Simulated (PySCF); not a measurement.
Isomers of C6H11O2P, mass 146.050 u with the commonest isotopes. Method used: PBE0-D3(BJ)/def2-SVP geometry optimisation, gas phase (PySCF). One conformer each, none proved a minimum here; rigid rotors.

Task: Order these by dipole moment, largest first.
A. `[CH3:1][P@@:2](=[O:3])([OH:4])[C:5]1=[CH:6][CH2:7][CH2:8][CH2:9]1` with C1–P2–O4–H -155°, C1–P2–C5–C6 -100°, C5–C6–C7–C8 -14°, C6–C7–C8–C9 23°, C7–C8–C9–C5 -23°, P2–C5–C9–C8 -171°
B. `[CH3:1][P:2]1(=[O:3])[CH2:4][CH2:5][C:6](=[O:7])[CH2:8][CH2:9]1` with C1–P2–C4–C5 -171°, P2–C4–C5–C6 59°, C4–C5–C6–O7 126°, C5–C6–C8–C9 55°
C. `[O:1]=[P@@H:2]([CH2:3][OH:4])[C:5]1=[CH:6][CH2:7][CH2:8][CH2:9]1` with O1–P2–C3–O4 -35°, P2–C3–O4–H 33°, O1–P2–C5–C6 137°, C5–C6–C7–C8 14°, C6–C7–C8–C9 -21°, C7–C8–C9–C5 21°, P2–C5–C9–C8 168°
D. `[CH3:1][C:2](=[O:3])[CH2:4][P@@:5]1(=[O:6])[CH2:7][C@H:8]1[CH3:9]` with C1–C2–C4–P5 -75°, C2–C4–P5–O6 67°
E. `[CH3:1]/[CH:2]=[CH:3]\[P@H:4](=[O:5])[CH2:6][C:7]([CH3:8])=[O:9]` with C2–C3–P4–O5 10°, C3–P4–C6–C7 -176°, P4–C6–C7–C8 -77°

Result: C (4.93 D), E (4.12 D), B (3.64 D), A (3.13 D), D (2.64 D).

Task: Order these by rotational constant A, largest first.
A. `[CH3:1]/[CH:2]=[CH:3]\[P@H:4](=[O:5])[CH2:6][C:7]([CH3:8])=[O:9]` with C2–C3–P4–O5 10°, C3–P4–C6–C7 -176°, P4–C6–C7–C8 -77°
B. `[O:1]=[P@@H:2]([CH2:3][OH:4])[C:5]1=[CH:6][CH2:7][CH2:8][CH2:9]1` with O1–P2–C3–O4 -35°, P2–C3–O4–H 33°, O1–P2–C5–C6 137°, C5–C6–C7–C8 14°, C6–C7–C8–C9 -21°, C7–C8–C9–C5 21°, P2–C5–C9–C8 168°
C. `[CH3:1][P@@:2](=[O:3])([OH:4])[C:5]1=[CH:6][CH2:7][CH2:8][CH2:9]1` with C1–P2–O4–H -155°, C1–P2–C5–C6 -100°, C5–C6–C7–C8 -14°, C6–C7–C8–C9 23°, C7–C8–C9–C5 -23°, P2–C5–C9–C8 -171°
D. `[CH3:1][C:2](=[O:3])[CH2:4][P@@:5]1(=[O:6])[CH2:7][C@H:8]1[CH3:9]` with C1–C2–C4–P5 -75°, C2–C4–P5–O6 67°

Result: B (3222 MHz), A (3064 MHz), C (2617 MHz), D (1958 MHz).

Task: Order these by out-of-plane moment Σ m c² = (Ia + Ib − Ic)/2, largest first.
A. `[CH3:1][P:2]1(=[O:3])[CH2:4][CH2:5][C:6](=[O:7])[CH2:8][CH2:9]1` with C1–P2–C4–C5 -171°, P2–C4–C5–C6 59°, C4–C5–C6–O7 126°, C5–C6–C8–C9 55°
B. `[CH3:1][P@@:2](=[O:3])([OH:4])[C:5]1=[CH:6][CH2:7][CH2:8][CH2:9]1` with C1–P2–O4–H -155°, C1–P2–C5–C6 -100°, C5–C6–C7–C8 -14°, C6–C7–C8–C9 23°, C7–C8–C9–C5 -23°, P2–C5–C9–C8 -171°
C. `[O:1]=[P@@H:2]([CH2:3][OH:4])[C:5]1=[CH:6][CH2:7][CH2:8][CH2:9]1` with O1–P2–C3–O4 -35°, P2–C3–O4–H 33°, O1–P2–C5–C6 137°, C5–C6–C7–C8 14°, C6–C7–C8–C9 -21°, C7–C8–C9–C5 21°, P2–C5–C9–C8 168°
D. `[O:1]=[P:2]([OH:3])([CH:4]1[CH2:5][CH2:6]1)[CH:7]1[CH2:8][CH2:9]1` with O1–P2–O3–H -26°, O1–P2–C4–C5 -40°, O1–P2–C7–C8 -30°
E. `[CH3:1]/[CH:2]=[CH:3]\[P@H:4](=[O:5])[CH2:6][C:7]([CH3:8])=[O:9]` with C2–C3–P4–O5 10°, C3–P4–C6–C7 -176°, P4–C6–C7–C8 -77°
F. `[CH3:1][C:2](=[O:3])[CH2:4][P@@:5]1(=[O:6])[CH2:7][C@H:8]1[CH3:9]` with C1–C2–C4–P5 -75°, C2–C4–P5–O6 67°

Result: D (78.25 u·Å²), A (73.88 u·Å²), B (70.96 u·Å²), C (69.86 u·Å²), F (50.89 u·Å²), E (47.72 u·Å²).

```tsv
SMILES	point group	Ia (u·Å²)	Ib (u·Å²)	Ic (u·Å²)	κ	μa (D)	μb (D)	μc (D)
O=[P@@H](CO)C1=CCCC1	C1	156.86	694.69	711.83	-0.99	4.23	2.49	0.45
CC(=O)C[P@@]1(=O)C[C@H]1C	C1	258.11	444.33	600.67	-0.47	1.28	0.93	2.11
C[P@@](=O)(O)C1=CCCC1	C1	193.12	551.96	603.16	-0.91	2.13	1.66	1.59
O=P(O)(C1CC1)C1CC1	C1	193.46	518.07	555.02	-0.92	0.17	0.62	2.53
C/C=C\[P@H](=O)CC(C)=O	C1	164.92	709.92	779.40	-0.95	3.02	1.47	2.39
CP1(=O)CCC(=O)CC1	Cs	190.21	508.43	550.89	-0.91	2.01	0.02	3.03
```

Timing: 6 timed runs behind this (PBE0-D3(BJ)/def2-SVP geometry optimisation; inputs of 20 atoms) needed 91 s to 7.6 min of wall time each (median 3.3 min), on one thread of various AMD EPYC, Arm Neoverse and Intel Xeon processors. The hosts were shared with other jobs.
